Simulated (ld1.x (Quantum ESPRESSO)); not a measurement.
Rb TM: all-electron and pseudo phase curves

```
Element                 : rubidium (Rb)
Generator               : ld1.x (Quantum ESPRESSO) 7.5
Type                    : norm-conserving Troullier–Martins (Kleinman–Bylander form)
Functional              : PBEsol
Relativity              : scalar-relativistic
Frozen core             : [Ar] 3d10
Valence charge          : 9
Reference configuration : 4s2 4p6 5s0.75 5p0.25
Partial waves           : 4s (bound): rc 1.65 bohr; 4p (bound): rc 1.55 bohr; 4d channel at 0.2 Ry: rc 1.60 bohr; 4f channel at 0.2 Ry: rc 2.30 bohr
Local potential         : all-electron potential smoothed inside 1.35 bohr (lloc = -2)
Core correction         : a·sin(br)/r model core, default radius (core density twice the valence density)
```

Occupied shells without a wave of their own: 5p, 5s. They enter only through the test configuration that unscreens the potential, and ld1.x also counts them in the model core charge.

The phase is arctan(r·u′/u) with u = r·R(r), unwrapped; energies in Ry, scanned from -4 to 5 Ry. A pole is an energy at which the radial function vanishes at the test radius. The pseudo phase is shifted by a multiple of π to meet the all-electron one at the reference energy, and phase errors are pseudo minus all-electron; the curves can meet again beyond the range given. Levels narrower than the energy grid can be missing from the lists of poles.

```csv
channel,radius (bohr),reference energy (Ry),"poles, all-electron","poles, pseudo",unbroken range about the reference energy with phases within 0.05 rad,phase error 1 Ry above the reference energy (rad)
s,2.51,-2.37,-2.06,"-2.06, 3.99",below 0.5,-0.002
p,2.51,-1.20,-0.61,-0.61,below 1.9,-0.001
d,2.51,0.20,1.77,1.75,below 3.7,-0.002
f,2.51,0.20,4.07,4.17,the whole range,+0.001
```

ld1.x takes every shell without a wave as core, so the model core holds the 5p, 5s electrons as well and exchange and correlation see them twice. This cancels in the reference configuration, but the file is broken for other ones, and its errors say nothing about a proper core correction.

Phases in the d channel:

```json
{"E (Ry)": "-4.00", "all-electron": "1.368", "pseudo": "1.367"}
{"E (Ry)": "-3.52", "all-electron": "1.353", "pseudo": "1.353"}
{"E (Ry)": "-3.04", "all-electron": "1.336", "pseudo": "1.335"}
{"E (Ry)": "-2.56", "all-electron": "1.313", "pseudo": "1.312"}
{"E (Ry)": "-2.08", "all-electron": "1.282", "pseudo": "1.281"}
{"E (Ry)": "-1.60", "all-electron": "1.236", "pseudo": "1.236"}
{"E (Ry)": "-1.12", "all-electron": "1.163", "pseudo": "1.163"}
{"E (Ry)": "-0.64", "all-electron": "1.020", "pseudo": "1.020"}
{"E (Ry)": "-0.16", "all-electron": "0.636", "pseudo": "0.636"}
{"E (Ry)": "0.32", "all-electron": "-0.501", "pseudo": "-0.501"}
{"E (Ry)": "0.80", "all-electron": "-1.227", "pseudo": "-1.228"}
{"E (Ry)": "1.28", "all-electron": "-1.457", "pseudo": "-1.460"}
{"E (Ry)": "1.76", "all-electron": "-1.569", "pseudo": "-1.573"}
{"E (Ry)": "2.24", "all-electron": "-1.645", "pseudo": "-1.651"}
{"E (Ry)": "2.72", "all-electron": "-1.712", "pseudo": "-1.722"}
{"E (Ry)": "3.20", "all-electron": "-1.786", "pseudo": "-1.807"}
{"E (Ry)": "3.68", "all-electron": "-1.892", "pseudo": "-1.938"}
{"E (Ry)": "4.16", "all-electron": "-2.087", "pseudo": "-2.224"}
{"E (Ry)": "4.64", "all-electron": "-2.588", "pseudo": "-3.072"}
```

Run time: the run behind this took 1.7 s of wall time on one thread (processor not recorded).
